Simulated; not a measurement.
```yaml
crystal:
  periodic: [false, false, false]
  atoms:
    - {symbol: Cu, position_ang: [-0.360186, -0.972414, -0.395419]}
    - {symbol: O, position_ang: [1.456525, -0.458926, -0.548352]}
    - {symbol: C, position_ang: [1.744487, 0.825846, -0.800450]}
    - {symbol: C, position_ang: [3.434945, 1.073231, -0.898802]}
    - {symbol: C, position_ang: [1.130401, 1.869731, -0.188955]}
    - {symbol: C, position_ang: [-0.183367, 1.659413, 0.217882]}
    - {symbol: C, position_ang: [-1.020499, 3.188515, 0.576560]}
    - {symbol: N, position_ang: [-0.997357, 0.729187, 0.107341]}
    - {symbol: H, position_ang: [3.377180, 2.072636, -1.595270]}
    - {symbol: H, position_ang: [3.871449, 1.329081, -0.054408]}
    - {symbol: H, position_ang: [3.794464, 0.158481, -1.231005]}
    - {symbol: H, position_ang: [1.486468, 2.894006, -0.137107]}
    - {symbol: H, position_ang: [-0.271789, 3.597471, 1.103038]}
    - {symbol: H, position_ang: [-2.097064, 2.822059, 0.943746]}
    - {symbol: H, position_ang: [-1.020593, 3.891546, -0.438854]}
    - {symbol: H, position_ang: [-1.897174, 0.772516, 0.363118]}
    - {symbol: C, position_ang: [-0.343611, -2.970442, -0.590322]}
    - {symbol: C, position_ang: [-1.600313, -2.642917, -0.110588]}
    - {symbol: C, position_ang: [-2.146397, -2.784728, 1.347399]}
    - {symbol: H, position_ang: [0.300002, -3.490550, 0.127163]}
    - {symbol: H, position_ang: [-0.122634, -3.289976, -1.620530]}
    - {symbol: H, position_ang: [-2.400409, -2.251741, -0.918692]}
    - {symbol: H, position_ang: [-2.663562, -1.760319, 1.503252]}
    - {symbol: H, position_ang: [-2.762735, -3.632196, 1.384073]}
    - {symbol: H, position_ang: [-1.218438, -2.611627, 2.019538]}
basis:
  gaussian: {orbitals: aug-cc-pVDZ, nuclear_model: gaussian, point_charges: [{charge: -1.00, position_ang: [7.744, 0.900, -0.246]}]}
total_charge: -1
magnetization: {spin_polarized: true, initial_magnetization: 1}
hamiltonian: {xc: {name: PBE0}, pseudopotentials: {relativity: none}}
scf: {omitted_lower_state_checks: [starts]}
relax: {f_tol: 0.0001, max_steps: 1}
output: {forces: true}
```

```sh
$ dft run in.yaml --threads 4 --pin off --events-out ev --progress --plain --max-ram 6963MiB
```

Task: Does this run fit into the memory that it is given?

Result: No. It has 415 basis functions, and the program plans for 9 GiB where 7 GiB are given.

Run time: the run behind this (25 atoms in its input) lasted 33 s of wall time on 4 threads of Arm Neoverse V2. The host was shared, so the time is rough. The program was a development build.
